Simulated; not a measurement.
Lu3+, configuration [Xe] 4f14.

Calculated with a radial shooting solver on a logarithmic mesh with Libxc functionals: Dirac Kohn-Sham, B86b exchange with PBE correlation, spin-unpolarised, spherical densities, point nucleus.

Energy parts (eV):
part                      energy
total                 -396762.56
kinetic                442386.75
electron-nucleus      -984960.46
Hartree                154046.82
exchange-correlation    -8235.67

Orbitals (lengths in bohr, moments of r in powers of bohr; <r^-3> diverges for s and p1/2; r(90%) holds 90 % of the orbital's charge):
orbital  occ.  eigenvalue (eV)  r(90%)      <r>  <r^-3>
1s1/2       2        -63196.82  0.0351  0.01932       -
2s1/2       2        -10772.72   0.127  0.08122       -
2p1/2       2        -10282.16   0.112  0.06740       -
2p3/2       4        -9164.339   0.122  0.07501   14150
3s1/2       2        -2461.720   0.312   0.2121       -
3p1/2       2        -2244.983   0.304   0.2020       -
3p3/2       4        -2006.544   0.323   0.2162    3145
3d3/2       4        -1639.209   0.296   0.1898   539.8
3d5/2       6        -1587.161   0.301   0.1942   465.6
4s1/2       2        -511.3628   0.687   0.4779       -
4p1/2       2        -423.1465   0.706   0.4850       -
4p3/2       4        -368.9349   0.754   0.5177   714.9
4d3/2       4        -224.0527   0.814   0.5410   106.0
4d5/2       6        -214.1604   0.831   0.5526   89.57
5s1/2       2         -87.5580    1.68    1.167       -
5p1/2       2         -63.0093    1.90    1.299       -
5p3/2       4         -55.9376    2.05    1.402   91.59
4f5/2       6         -37.0141    1.22   0.7091   14.35
4f7/2       8         -35.4856    1.25   0.7234   13.64
5d3/2       0         -25.4232    3.06    2.009   6.481
5d5/2       0         -24.8340    3.13    2.055   5.410
6s1/2       0         -24.4757    4.07    2.860       -

The highest occupied level is 4f7/2 at -35.486 eV. The density falls to 0.001 e/bohr^3 at r = 3.06 bohr.

Run time: the run behind this took 0.25 s of wall time on one thread (processor not recorded).
